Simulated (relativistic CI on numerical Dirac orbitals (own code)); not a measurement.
Computed by Dirac-Coulomb-Breit CI, KLI orbitals optimised for each configuration, a model potential for QED, unscaled Slater integrals (own radial code, finite nucleus).

The strongest absorption lines from the ground level of an ion, among the configurations computed and to levels below about 1060 eV (vacuum wavelength in nm, gf): 2.5572 (0.29), 2.5658 (7.8), 2.5865 (4.3), 2.7060 (5.3), 2.8689 (0.48), 3.1614 (1.7), 3.1648 (0.57), 3.2333 (0.74).

Which ion is it?
A. Pa⁴⁴⁺
B. Md⁵⁴⁺
C. Md⁵⁶⁺
D. Rg⁶⁴⁺

B. Md⁵⁴⁺ has 47 electrons and the ground level 4s²4p⁶4d¹⁰4f ²F°5/2; the strongest line goes to 4s²4p⁶4d⁹4f² ²F5/2. The pattern of lines fixes the number of electrons, and along that sequence the line energies rise steadily with the charge (about as its square where n changes within one kind of shell, about linearly where n is kept but much faster in heavy ions where fine structure, which grows about as Z⁴, sets the gap, and irregularly where shells cross), which fixes Z. Configurations outside the model, such as inner-shell arrays, can give stronger lines. At this charge energies of transitions that change n are usually good to better than 1 %, and those within a shell (Δn = 0) to a few per cent.

LS names give the leading component of a level, which can be under half, so a name can repeat, a term be missing and a line seem to break the LS rules.

Cost: the calculation behind this took 1.5 s of wall time on one thread (processor not recorded).
